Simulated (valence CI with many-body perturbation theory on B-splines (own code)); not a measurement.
## E1 transitions of Cn105+

Calculated by valence CI with perturbative core correlation (CI+MBPT): five valence electrons over a frozen Dirac-Fock core [He], a basis of 9 s, 9 p, 8 d, 6 f, 3 g, 1 h functions for each j, with the one-electron correlation potential Σ1, the two-electron term Σ2, the three-electron term Σ3, Breit, model QED; selected CI, second order for the rest (own B-spline code, finite nucleus).

No measured spectrum was set against this ion. As an estimate, large intervals hold to a few tenths of a per cent, small ones and those within an open d or f shell to about a per cent. Among the levels kept, up to 1700 cm⁻¹ of a level comes from second order outside the variational space, and about a tenth of that is noise between levels of different J, which matters for small intervals. The start configuration was taken from a lighter ion of the sequence.

Lines 201 to 250 of 264 in falling wavelength, among levels below 2510.7 Ry, chosen from the strongest by gf and those to the six lowest levels. Wavelengths and rates use the calculated energies. Electric multipoles are in the length gauge, E1 and E2 with the static RPA response of the core. Weak lines are less certain than strong ones. Lines between different terms over intervals too small for the method are left out, as are lines whose strength nearly cancels. The highest levels of a list are the least certain.

Levels are named by their leading jj configuration (3d3/2^4 stands for four electrons in 3d with j = 3/2), which in mixed levels can hold well under half, so a name can repeat and another be missing. Letters in brackets count levels of one name in rising energy.

| λ vac (Å) | Upper | Lower | A (s⁻¹) | S (a.u.) with core polarisation | S without |
| --- | --- | --- | --- | --- | --- |
| 0.6391 | (2s^2 2p1/2^2 4d3/2) J=3/2 | (2s^2 2p1/2 2p3/2^2) J=3/2 | 8.63e+09 | 4.45e-09 | 4.45e-09 |
| 0.6303 | (2s^2 2p1/2^2 4d5/2) J=5/2 | (2s^2 2p1/2 2p3/2^2) J=5/2 | 1.38e+11 | 1.02e-07 | 1.02e-07 |
| 0.6299 | (2s^2 2p1/2^2 4d5/2) J=5/2 | (2s^2 2p1/2 2p3/2^2) J=3/2 | 3.85e+10 | 2.85e-08 | 2.85e-08 |
| 0.6298 | (2s 2p1/2^2 2p3/2 3p1/2) J=3/2 [a] | (2s^2 2p1/2 2p3/2^2) J=1/2 | 2.06e+11 | 1.02e-07 | 1.02e-07 |
| 0.6264 | (2s 2p1/2^2 2p3/2 3p1/2) J=5/2 | (2s^2 2p1/2 2p3/2^2) J=5/2 | 6.60e+11 | 4.80e-07 | 4.80e-07 |
| 0.6261 | (2s 2p1/2^2 2p3/2 3p1/2) J=3/2 [a] | (2s^2 2p1/2 2p3/2^2) J=5/2 | 7.10e+10 | 3.44e-08 | 3.44e-08 |
| 0.6260 | (2s 2p1/2^2 2p3/2 3p1/2) J=5/2 | (2s^2 2p1/2 2p3/2^2) J=3/2 | 8.33e+10 | 6.05e-08 | 6.04e-08 |
| 0.6258 | (2s 2p1/2^2 2p3/2 3p1/2) J=3/2 [a] | (2s^2 2p1/2 2p3/2^2) J=3/2 | 2.94e+12 | 1.42e-06 | 1.42e-06 |
| 0.6247 | (2s 2p1/2^2 2p3/2 3p1/2) J=1/2 | (2s^2 2p1/2 2p3/2^2) J=1/2 | 2.57e+11 | 6.19e-08 | 6.19e-08 |
| 0.6247 | (2s 2p1/2^2 2p3/2 3p1/2) J=3/2 [b] | (2s^2 2p1/2 2p3/2^2) J=1/2 | 8.77e+11 | 4.22e-07 | 4.22e-07 |
| 0.6210 | (2s 2p1/2^2 2p3/2 3p1/2) J=3/2 [b] | (2s^2 2p1/2 2p3/2^2) J=5/2 | 1.31e+12 | 6.20e-07 | 6.19e-07 |
| 0.6207 | (2s 2p1/2^2 2p3/2 3p1/2) J=1/2 | (2s^2 2p1/2 2p3/2^2) J=3/2 | 9.10e+11 | 2.15e-07 | 2.15e-07 |
| 0.6207 | (2s 2p1/2^2 2p3/2 3p1/2) J=3/2 [b] | (2s^2 2p1/2 2p3/2^2) J=3/2 | 1.05e+12 | 4.94e-07 | 4.94e-07 |
| 0.5756 | (2s^2 2p1/2^2 5p1/2) J=1/2 | (2s 2p1/2^2 2p3/2^2) J=1/2 | 1.82e+11 | 3.43e-08 | 3.43e-08 |
| 0.5712 | (2s^2 2p1/2 2p3/2 3p3/2) J=1/2 [a] | (2s 2p1/2^2 2p3/2^2) J=1/2 | 4.21e+11 | 7.74e-08 | 7.74e-08 |
| 0.5712 | (2s^2 2p1/2 2p3/2 3p3/2) J=3/2 [a] | (2s 2p1/2^2 2p3/2^2) J=1/2 | 1.43e+11 | 5.26e-08 | 5.26e-08 |
| 0.5698 | (2s^2 2p1/2 2p3/2 3p3/2) J=3/2 [b] | (2s 2p1/2^2 2p3/2^2) J=1/2 | 1.71e+10 | 6.23e-09 | 6.22e-09 |
| 0.5684 | (2s^2 2p1/2 2p3/2 3p3/2) J=1/2 [b] | (2s 2p1/2^2 2p3/2^2) J=1/2 | 4.74e+11 | 8.59e-08 | 8.59e-08 |
| 0.5660 | (2s^2 2p1/2 2p3/2 3p3/2) J=5/2 [a] | (2s 2p1/2^2 2p3/2^2) J=5/2 | 2.77e+11 | 1.49e-07 | 1.49e-07 |
| 0.5659 | (2s^2 2p1/2 2p3/2 3p3/2) J=7/2 | (2s 2p1/2^2 2p3/2^2) J=5/2 | 8.10e+10 | 5.80e-08 | 5.80e-08 |
| 0.5659 | (2s^2 2p1/2 2p3/2 3p3/2) J=3/2 [a] | (2s 2p1/2^2 2p3/2^2) J=5/2 | 1.45e+11 | 5.17e-08 | 5.17e-08 |
| 0.5646 | (2s^2 2p1/2 2p3/2 3p3/2) J=3/2 [b] | (2s 2p1/2^2 2p3/2^2) J=5/2 | 2.74e+09 | 9.73e-10 | 9.71e-10 |
| 0.5645 | (2s^2 2p1/2 2p3/2 3p3/2) J=5/2 [b] | (2s 2p1/2^2 2p3/2^2) J=5/2 | 1.76e+11 | 9.35e-08 | 9.35e-08 |
| 0.5585 | (2s^2 2p1/2^2 5s) J=1/2 | (2s^2 2p1/2 2p3/2^2) J=1/2 | 6.13e+09 | 1.05e-09 | 1.06e-09 |
| 0.5553 | (2s^2 2p1/2^2 5s) J=1/2 | (2s^2 2p1/2 2p3/2^2) J=3/2 | 1.40e+10 | 2.37e-09 | 2.37e-09 |
| 0.5493 | (2s^2 2p1/2 2p3/2 3d3/2) J=3/2 [a] | (2s^2 2p1/2 2p3/2^2) J=1/2 | 2.80e+14 | 9.15e-05 | 9.15e-05 |
| 0.5489 | (2s^2 2p1/2 2p3/2 3d3/2) J=1/2 [a] | (2s^2 2p1/2 2p3/2^2) J=1/2 | 6.04e+14 | 9.86e-05 | 9.87e-05 |
| 0.5485 | (2s^2 2p1/2 2p3/2 3d3/2) J=3/2 [b] | (2s^2 2p1/2 2p3/2^2) J=1/2 | 6.09e+14 | 1.99e-04 | 1.99e-04 |
| 0.5480 | (2s^2 2p1/2 2p3/2 3d3/2) J=1/2 [b] | (2s^2 2p1/2 2p3/2^2) J=1/2 | 2.72e+14 | 4.42e-05 | 4.42e-05 |
| 0.5480 | (2s^2 2p1/2^2 3d3/2) J=3/2 | (2s^2 2p1/2^2 2p3/2) J=3/2 | 1.40e+15 | 4.56e-04 | 4.56e-04 |
| 0.5467 | (2s^2 2p1/2 2p3/2 3d3/2) J=5/2 [a] | (2s^2 2p1/2 2p3/2^2) J=5/2 | 9.30e+14 | 4.50e-04 | 4.50e-04 |
| 0.5465 | (2s^2 2p1/2 2p3/2 3d3/2) J=3/2 [a] | (2s^2 2p1/2 2p3/2^2) J=5/2 | 1.54e+14 | 4.97e-05 | 4.97e-05 |
| 0.5464 | (2s^2 2p1/2 2p3/2 3d3/2) J=5/2 [a] | (2s^2 2p1/2 2p3/2^2) J=3/2 | 7.82e+09 | 3.78e-09 | 3.78e-09 |
| 0.5464 | (2s^2 2p1/2 2p3/2 3d3/2) J=7/2 | (2s^2 2p1/2 2p3/2^2) J=5/2 | 4.28e+14 | 2.75e-04 | 2.75e-04 |
| 0.5463 | (2s^2 2p1/2 2p3/2 3d3/2) J=3/2 [a] | (2s^2 2p1/2 2p3/2^2) J=3/2 | 1.02e+15 | 3.29e-04 | 3.29e-04 |
| 0.5459 | (2s^2 2p1/2 2p3/2 3d3/2) J=5/2 [b] | (2s^2 2p1/2 2p3/2^2) J=5/2 | 5.14e+13 | 2.48e-05 | 2.48e-05 |
| 0.5458 | (2s^2 2p1/2 2p3/2 3d3/2) J=1/2 [a] | (2s^2 2p1/2 2p3/2^2) J=3/2 | 1.04e+15 | 1.67e-04 | 1.67e-04 |
| 0.5458 | (2s^2 2p1/2 2p3/2 3d3/2) J=3/2 [b] | (2s^2 2p1/2 2p3/2^2) J=5/2 | 1.30e+15 | 4.16e-04 | 4.16e-04 |
| 0.5456 | (2s^2 2p1/2 2p3/2 3d3/2) J=5/2 [b] | (2s^2 2p1/2 2p3/2^2) J=3/2 | 4.63e+14 | 2.23e-04 | 2.23e-04 |
| 0.5455 | (2s^2 2p1/2 2p3/2 3d3/2) J=3/2 [b] | (2s^2 2p1/2 2p3/2^2) J=3/2 | 4.51e+13 | 1.45e-05 | 1.45e-05 |
| 0.5450 | (2s^2 2p1/2 2p3/2 3d3/2) J=1/2 [b] | (2s^2 2p1/2 2p3/2^2) J=3/2 | 4.77e+14 | 7.62e-05 | 7.62e-05 |
| 0.5397 | (2s 2p1/2 2p3/2^3) J=3/2 [a] | (2s^2 2p1/2^2 2p3/2) J=3/2 | 2.29e+11 | 7.12e-08 | 7.13e-08 |
| 0.5389 | (2s 2p1/2 2p3/2^3) J=5/2 | (2s^2 2p1/2^2 2p3/2) J=3/2 | 3.31e+10 | 1.53e-08 | 1.54e-08 |
| 0.5354 | (2s 2p1/2 2p3/2^3) J=3/2 [b] | (2s^2 2p1/2^2 2p3/2) J=3/2 | 5.08e+11 | 1.54e-07 | 1.54e-07 |
| 0.5353 | (2s 2p1/2 2p3/2^3) J=1/2 | (2s^2 2p1/2^2 2p3/2) J=3/2 | 8.28e+11 | 1.25e-07 | 1.25e-07 |
| 0.5325 | (2s^2 2p1/2^2 3d5/2) J=5/2 | (2s^2 2p1/2^2 2p3/2) J=3/2 | 8.22e+15 | 3.68e-03 | 3.68e-03 |
| 0.4268 | (2s^2 2p1/2^2 4s) J=1/2 | (2s^2 2p1/2^2 2p3/2) J=3/2 | 7.46e+14 | 5.72e-05 | 5.72e-05 |
| 0.4107 | (2s^2 2p1/2 2p3/2 3s) J=3/2 [a] | (2s^2 2p1/2^2 2p3/2) J=3/2 | 1.44e+14 | 1.97e-05 | 1.97e-05 |
| 0.4106 | (2s^2 2p1/2 2p3/2 3s) J=5/2 | (2s^2 2p1/2^2 2p3/2) J=3/2 | 3.24e+14 | 6.64e-05 | 6.62e-05 |
| 0.4105 | (2s^2 2p1/2 2p3/2 3s) J=1/2 | (2s^2 2p1/2^2 2p3/2) J=3/2 | 3.17e+14 | 2.16e-05 | 2.16e-05 |

The run behind this took 3 min of wall time on one thread of AMD EPYC 7R43 (Zen 3). The host was shared, so the time is rough.
